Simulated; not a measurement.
Species: the tellurium ion Te+. Configuration: [Kr] 4d10 5s2 5p3. Method: scalar-relativistic Kohn-Sham, revPBE, spin-polarised, spherical densities, point nucleus; open shells are filled with parallel spins first (spin-orbit coupling, left out, can overturn this in heavy ions); computed with a radial shooting solver on a logarithmic mesh with Libxc functionals.

Local quantities along the radius. ELF = 1/(1 + alpha^2) is the electron localisation function; alpha = (tau - tau_W)/tau_unif compares the Pauli kinetic energy density with that of the uniform gas (summed over spins). tau is taken from the large components.

r (bohr),ELF,alpha
0.002448,0.999,0.02568
0.003344,0.999,0.02877
0.004568,0.999,0.03420
0.006192,0.998,0.04348
0.008459,0.996,0.06118
0.01156,0.991,0.09740
0.01579,0.968,0.1807
0.0214,0.871,0.3849
0.02923,0.560,0.8855
0.03993,0.321,1.454
0.05412,0.444,1.119
0.07393,0.711,0.6369
0.101,0.714,0.6324
0.138,0.393,1.242
0.187,0.400,1.224
0.2555,0.730,0.6086
0.349,0.671,0.6996
0.4768,0.192,2.049
0.6462,0.594,0.8275
0.8829,0.752,0.5744
1.206,0.447,1.112
1.648,0.316,1.472
2.233,0.716,0.6306
3.051,0.770,0.5458
4.168,0.395,1.236
5.649,0.039,4.960
7.717,0.001,44.61

On this mesh the ELF has minima near r = 0.040, 0.16, 0.48, 1.4 bohr, which separate the shells, and maxima near 0.087 (0.75), 0.30 (0.76), 0.76 (0.76), 2.6 (0.80).

Timing: the run behind this needed 0.34 s of wall time on one thread of Arm Neoverse N1. The host was shared, so the time is rough.
